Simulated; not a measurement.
The gradient vanishes at this geometry of CH4AlN.

```xyz
7

N     -0.5180    -0.2091     0.7870
Al     1.0389     0.1447    -0.3579
C     -0.9329     0.0359    -0.4148
H     -1.1482    -0.4250     1.5727
H      1.8665    -1.1545    -0.7637
H      1.6979     1.5798    -0.1479
H     -2.0042     0.0283    -0.6754
```
Charge 0, spin multiplicity 1.

### Question
A frequency calculation with PBE/def2-TZVP, restricted follows. What does it show?

### Answer
Minimum. Modes (cm⁻¹): 382, 403, 463, 579, 583, 606, 747, 1050, 1069, 1288, 1524, 1874, 1880, 2981, 3293. Another start of this set ends 24.9 kcal/mol lower at this level (C[NH][Al]; Cs).
